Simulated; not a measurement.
Values are calculated unless marked as measured or tabulated.
Correlation energies from several functionals, in hartree. Species: Sr2+ [Kr]; Kr [Kr]; Cs [Xe] 6s1; Lu2+ [Xe] 4f14 6s1. Code: a radial shooting solver on a logarithmic mesh with Libxc functionals. Model: non-relativistic Kohn-Sham, exchange-only B88, spin-polarised, spherical densities, point nucleus. Every spin shell is full or empty, so the densities are truly spherical. Functionals are evaluated on that one density, not self-consistently.

functional	Sr2+	Kr	Cs	Lu2+
PW92	-3.3785	-3.2670	-5.2559	-7.1377
VWN5	-3.3937	-3.2816	-5.2783	-7.1677
PZ	-3.3766	-3.2652	-5.2566	-7.1413
Wigner	-1.9262	-1.9078	-2.9006	-3.7148
Chachiyo	-3.3313	-3.2194	-5.1886	-7.0573
PBE	-1.8144	-1.7615	-2.9535	-4.1383
PBEsol	-2.0710	-2.0118	-3.3387	-4.6454
LYP	-1.7929	-1.7487	-2.7790	-3.7333
PW91	-1.9699	-1.9091	-3.1888	-4.4499
AM05	-3.1261	-3.0188	-4.9023	-6.7085
OP (B88)	-1.7381	-1.6878	-2.6979	-3.6525
SCAN	-1.8049	-1.7585	-2.9510	-4.2001
r2SCAN	-1.8205	-1.7726	-2.9700	-4.2174
B95	-2.1984	-2.1098	-3.6112	-5.1466
Tao-Mo	-1.7363	-1.6828	-2.8548	-4.0409

Timing: 4 timed runs behind this took 0.21 to 0.33 s of wall time each, on one thread (processor not recorded).
